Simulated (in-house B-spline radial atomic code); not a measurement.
## PBE hybrid excitations of Bh⁷⁺

Method: PBE hybrid with 0.5 exact exchange. Computed with a B-spline radial code for spherical atoms: linear response of the closed shell [Rn] 5f14 with the functional's adiabatic kernel; scalar-relativistic (spin-free one-electron X2C), finite nucleus, no spin-orbit coupling, no double excitations, S, P, D and F terms only; shells from n = 4 respond. Only terms of natural parity with L up to 3 were computed.

Spin-orbit coupling is strong here, so these LS terms don't match observed levels.

Command:
```bash
python run_td.py task.json out
```
Settings (radii: box in bohr, nucleus in fm):
```
Z                        107
electrons                100
configuration            [Rn] 5f14
hamiltonian              x2c
method                   pbeh
box_radius               12.81
exact_exchange_fraction  0.5
rms_radius               5.97332
intervals                68
```

Run time, properties included: 13 s on 1 thread of Arm Neoverse N1, with other jobs on the host.

The lowest states, in the order of their Tamm-Dancoff energies; the method's threshold (minus the highest occupied level) is 129.38 eV. Labels give the largest channel, * marks a mixed state, and oscillator strengths are full-response dipole values. Semilocal kernels can invert the small singlet-triplet splittings of Rydberg terms. Energies in eV:

```csv
state,full response,Tamm-Dancoff,oscillator strength
5f → 6d 3P,?,?,-
5f → 6d 3F,43.26,43.33,-
5f → 6d 1F,44.31,44.32,-
5f → 6d 1P,44.79,44.95,0.0852
6p → 6d 3P,?,?,-
6p → 6d 3F,47.38,47.48,-
6p → 6d 1F,49.36,49.40,-
5f → 7s 3F,51.83,51.84,-
5f → 7s 1F,52.12,52.13,-
```

(1) Where does 5f → 6d 3P lie?

(2) Where does 6p → 6d 3P lie?

(3) How large is the singlet-triplet splitting of 5f → 6d (F terms) in Tamm-Dancoff?

(4) What polarisabilities and dispersion coefficient does the method give?

## Answers

(1) At 41.96 eV in full response, 42.07 eV in Tamm-Dancoff.

(2) At 46.65 eV in full response, 46.73 eV in Tamm-Dancoff.

(3) 0.986 eV, from the unrounded values.

(4) Dipole 2.451 bohr³, quadrupole 2.816 bohr⁵, C6 12.66 hartree·bohr⁶ for two such species.
